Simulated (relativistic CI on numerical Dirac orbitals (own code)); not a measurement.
What each ingredient does to the levels of Fm⁴⁴⁺

Base calculation: Dirac-Coulomb-Breit CI, orbitals from a KLI potential per configuration, model QED (radiative potential, 1s self-energy scaled to tabulated hydrogen-like ionisation energies), unscaled Slater integrals.

Configurations in the expansion (outside the closed core [Ar] 3d10): 4s2.4p6.4d10.4f10, 4s2.4p6.4d9.4f11, 4s2.4p6.4d10.4f9.5s, 4s2.4p6.4d8.4f12, 4s2.4p6.4d10.4f8.5s2, 4s2.4p5.4d10.4f11, 4s2.4p6.4d10.4f9.5p, 4s2.4p6.4d10.4f8.5s.5p, 4s2.4p6.4d9.4f10.5s, 4s2.4p4.4d10.4f12, 4s.4p6.4d10.4f11, 4s2.4p5.4d9.4f12, 4p6.4d10.4f12, 4s.4p6.4d9.4f12, 4p6.4d10.4f11.5s, 4p6.4d10.4f11.5p. Levels of other configurations are missing.

Variants: (1) configuration mixing switched off; (2) QED terms removed. Shifts of the energy above 4s2.4p6.4d10.4f10 5I_8, in cm⁻¹, for the lowest level and the first level of each name with at least 55 % of one term (blank where a level changes its place among those of its configuration and J or its character, or is not in the variant):

| Level | Base | Δ(1) | Δ(2) |
| --- | --- | --- | --- |
| 4s2.4p6.4d10.4f10 5I_8 | 0 | 0 | 0 |
| 4s2.4p6.4d10.4f10 5I_7 | 150531 | -155 | -550 |
| 4s2.4p6.4d10.4f10 3L_9 | 218898 | -1397 | -532 |
| 4s2.4p6.4d10.4f10 3M_10 | 246170 | -2363 | -545 |
| 4s2.4p6.4d10.4f10 3F_2 | 313129 | +7490 | -583 |
| 4s2.4p6.4d10.4f10 5I_6 | 326967 | +1362 | -1063 |
| 4s2.4p6.4d10.4f10 5F_2 | 368678 | +4273 | -1078 |
| 4s2.4p6.4d10.4f10 3M_9 | 395648 | -2027 | -1087 |

At this charge energies of transitions that change n are usually good to better than 1 %, and those within a shell (Δn = 0) to a few per cent.

Ionisation energy from the two ground configurations alone: base 2214.19 eV. The NIST ASD value (theoretical) is 2120 eV. The gap of more than 2 % comes from missing correlation, or from a tabulated value that is itself an estimate.

LS names give the leading component of a level, which can be under half, so a name can repeat, a term be missing and a line seem to break the LS rules.

Time and hardware: 3 timed runs behind this took 18 to 21 s of wall time each, on one thread (processor not recorded).
